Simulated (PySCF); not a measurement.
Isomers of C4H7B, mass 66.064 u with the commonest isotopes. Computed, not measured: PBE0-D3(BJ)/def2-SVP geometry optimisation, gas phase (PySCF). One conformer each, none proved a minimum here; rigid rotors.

Question: Order these by rotational constant C, smallest first.
A. `[BH2:1][CH2:2][C:3]#[C:4][CH3:5]` with H–B1–C2–C3 179° and -1°
B. `CBC#CC`
C. `[BH2:1][C@H:2]1[C@H:3]2[CH2:4][C@@H:5]12` with H–B1–C2–C3 147° and -34°

Answer: B (1821 MHz), A (1969 MHz), C (4304 MHz).

Question: Order these by radius of gyration √(Σ m r²/M), largest first.
A. `[BH2:1][CH2:2][C:3]#[C:4][CH3:5]` with H–B1–C2–C3 179° and -1°
B. `C(#CBC)C`
C. `[BH2:1][C@H:2]1[C@H:3]2[CH2:4][C@@H:5]12` with H–B1–C2–C3 147° and -34°

Answer: B (2.061 Å), A (1.983 Å), C (1.426 Å).

Question: Order these by rotational constant B, smallest first.
A. `[BH2:1][CH2:2][C:3]#[C:4][CH3:5]` with H–B1–C2–C3 179° and -1°
B. `C(C)#CBC`
C. `[BH2:1][C@H:2]1[C@H:3]2[CH2:4][C@@H:5]12` with H–B1–C2–C3 147° and -34°

Answer: B (1913 MHz), A (2094 MHz), C (4835 MHz).

| SMILES | point group | Ia (u·Å²) | Ib (u·Å²) | Ic (u·Å²) | κ | μa (D) | μb (D) | μc (D) |
| --- | --- | --- | --- | --- | --- | --- | --- | --- |
| B[C@H]1[C@H]2C[C@@H]12 | Cs | 46.63 | 104.53 | 117.43 | -0.84 | 1.33 | 0.97 | 0.01 |
| BCC#CC | – | 21.51 | 241.32 | 256.64 | -0.99 | 0.29 | 0.49 | 0.01 |
| CBC#CC | near Cs | 19.53 | 264.22 | 277.50 | -0.99 | 1.39 | 0.82 | 0.01 |

Time and hardware: 3 timed runs behind this (PBE0-D3(BJ)/def2-SVP geometry optimisation; inputs of 12 atoms) took 9.4 to 34 s of wall time each, on one thread of Arm Neoverse N1 (where recorded). Some hosts were shared, so the times are rough.
